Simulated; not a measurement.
A set of 12 reactions (atomization), with CCSD(T)/CBS values in kJ/mol:

```json
{"reaction": "`[AlH2][GeH]1[CH]=C[CH2]1` → Al• + 3 C• + Ge• + 7 H•", "ΔE": "4208.5"}
{"reaction": "`CBCOC` → B• + 3 C• + 9 H• + O•", "ΔE": "5330.2"}
{"reaction": "`BC1OCC1=N` → B• + 3 C• + 6 H• + N• + O•", "ΔE": "4784.8"}
{"reaction": "`O[SiH]([SiH3])[TeH]` → 6 H• + O• + 2 Si• + Te•", "ΔE": "3030.0"}
{"reaction": "`CC([SiH3])(Cl)Cl` → 2 C• + 2 Cl• + 6 H• + Si•", "ΔE": "3673.0"}
{"reaction": "`[SiH3][SiH2][BH][GeH3]` → B• + Ge• + 9 H• + 2 Si•", "ΔE": "3709.8"}
{"reaction": "`[SiH3]B1CO1` → B• + C• + 5 H• + O• + Si•", "ΔE": "3237.3"}
{"reaction": "`[SeH][SiH]([SeH])[SeH]` → 4 H• + 3 Se• + Si•", "ΔE": "2205.7"}
{"reaction": "`C=C=C([SiH3])CCl` → 4 C• + Cl• + 7 H• + Si•", "ΔE": "4973.5"}
{"reaction": "`N=C1OB1Br` → B• + Br• + C• + H• + N• + O•", "ΔE": "2475.5"}
{"reaction": "`OB[NH][GaH2]` → B• + Ga• + 5 H• + N• + O•", "ΔE": "3109.5"}
{"reaction": "`[CH3][In]([Cl])[I]` → C• + Cl• + 3 H• + I• + In•", "ΔE": "2129.7"}
```

Isolated molecules relaxed with PBE0-D4/def2-TZVP; ΔE leaves out vibrations. CCSD(T)/CBS adds triple-zeta CCSD(T) − MP2 to the extrapolated MP2 energy (def2 sets, frozen cores). This one scheme is used for every species, atoms too. Functionals use def2-TZVPP. B3LYP here is the variant with VWN-RPA as its local correlation; programs differ in this. Open shells (•) are unrestricted, without spin–orbit coupling. Spin–orbit coupling would lower the free atoms: a little for Al, B, C, Cl, O, Si; clearly for Br, Ga, Ge, Se; strongly for I, In, Te. Elements past krypton have def2 core potentials. Bonds to Br, Ga, Ge, I, In, Se, Te are less sure, by a few kJ/mol each and by 10 to 20 or more in all where they break to atoms, as the def2 sets lack core-valence functions. Scalar relativity is left out up to krypton. One conformer a species, not always the lowest. Close contacts that the SMILES don't draw, and that count in the energies: Ga···O 2.21 Å in `OB[NH][GaH2]`.

(1) Give the mean, mean absolute and largest difference (level minus CCSD(T)/CBS, kJ/mol) for: PBE-D4, r2SCAN-D4, B3LYP-D4, ωB97X-V, ωB97M-V, PBE, r2SCAN, MP2/def2-TZVPP, SCS-MP2/def2-TZVPP, CCSD/def2-TZVPP, CCSD(T)/def2-TZVPP, HF/def2-QZVPP, SCS-MP2/def2-QZVPP, HF/CBS(def2). (Estimate.)

The largest T1 diagnostic in the set is 0.018, for Al• (customary mark 0.045).

CCSD(T)/CBS is a level of theory with its own doubt, and the functionals carry their triple-zeta basis error, so these figures describe this set and don't rank the functionals.

Results:

(1) Computed: 
```csv
level,mean,mean absolute,largest
PBE-D4,63.8,75.9,204.6
r2SCAN-D4,15.3,23.2,50.7
B3LYP-D4,-7.1,25.0,-53.8
ωB97X-V,13.7,18.4,44.7
ωB97M-V,3.4,25.7,49.9
PBE,40.3,69.6,181.1
r2SCAN,9.5,20.3,47.6
MP2/def2-TZVPP,-44.1,51.9,-126.9
SCS-MP2/def2-TZVPP,-59.3,59.3,-86.6
CCSD/def2-TZVPP,-151.2,151.2,-216.1
CCSD(T)/def2-TZVPP,-94.3,94.3,-127.6
HF/def2-QZVPP,-976.3,976.3,-1402.6
SCS-MP2/def2-QZVPP,2.9,20.2,43.3
HF/CBS(def2),-975.7,975.7,-1401.7
```

Wall-clock times of runs on species here (6 to 14 atoms): PBE-D4/def2-TZVPP single point (12 runs), 1.4 to 4.3 s each on 2 to 4 threads, plus one NVIDIA H100 GPU for one of the runs; B3LYP-D4/def2-TZVPP single point (12 runs), 2.9 to 12 s each on 2 to 4 threads, plus one NVIDIA H100 GPU for one of the runs; wB97X-V/def2-TZVPP single point (12 runs), 3.1 to 17 s each on 2 to 4 threads, plus one NVIDIA H100 GPU for one of the runs; wB97M-V/def2-TZVPP single point (12 runs), 5.5 to 25 s each on 2 to 4 threads, plus one NVIDIA H100 GPU for one of the runs; PBE0-D4/def2-TZVP relaxation (12 runs), 24 to 78 s each on 2 to 4 threads, plus one NVIDIA H100 GPU for 2 of the runs; CCSD(T)/def2-TZVPP single point (12 runs), 6 s to 5.5 min each on 2 to 4 threads, plus one NVIDIA H100 GPU for 2 of the runs. They ran on various AMD EPYC, Arm Neoverse and Intel Xeon processors (where recorded). Some hosts and some GPUs were shared, so the times are rough. The program was a development build.
